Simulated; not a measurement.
PBE against PBE0 for FeO. Each level is taken at its own relaxed geometries (where no basis is named, def2-TZVP; DFT functionals carry a dispersion term only where D3 is named).

The structure compared is the lowest at PBE0 among those that both levels reach and that pass the checks made (modes over 15 cm⁻¹, clear bonding, no singlet with degenerate open orbitals and, where defined, T1 under 0.022 for singlets or 0.03 for open shells and <S²> within 0.1 of the pure value). Its geometry at PBE0:

```xyz
2

Fe     0.0178    -0.0373    -0.7980
O     -0.0178     0.0373     0.7980
```
Charge 0, spin multiplicity 5.

```
quantity                              PBE  r2SCAN  B3LYP (VWN5)   PBE0  PBE − PBE0
----------------------------------  -----  ------  ------------  -----  ----------
septet above quintet (kcal/mol)      25.1    17.0          21.6   17.2        +8.0
mean O–Fe bond of the quintet (Å)   1.604   1.590         1.608  1.598      +0.006
highest mode of the quintet (cm⁻¹)    920     950           909    922          -1
```

Energy differences are electronic, without zero-point terms. Open shells are unrestricted. Multiplicity 3 is left out (<S²> = 3.019 at PBE0). The multiplicity alone is fixed; the levels may sit in different spatial states. CCSD(T) was run as well and its T1 diagnostic is 0.083 or more at all its ends: a warning sign that the checks above can't see in DFT.

PBE0 is itself an approximate functional, so these are differences between two approximations. Differences are taken before rounding.
Like structures have the same bonds, angles within 12° and torsions within 30°; open shells and d-metal species must also agree within 0.045 Å and 12 % in the top mode, and such a diatomic may not be both longer by over 0.015 Å and stiffer by over 3 % at one level, to screen out the grossest mismatches of electronic state.
Bonds are judged by distance (1.2 times the sum of covalent radii, 1.32 for bridging hydrogen, 1.5 where pieces are held stiffly; atoms across a flat four-ring of two O, N, S or halogen bridges, and doubly bridged s-block atoms, are not joined).
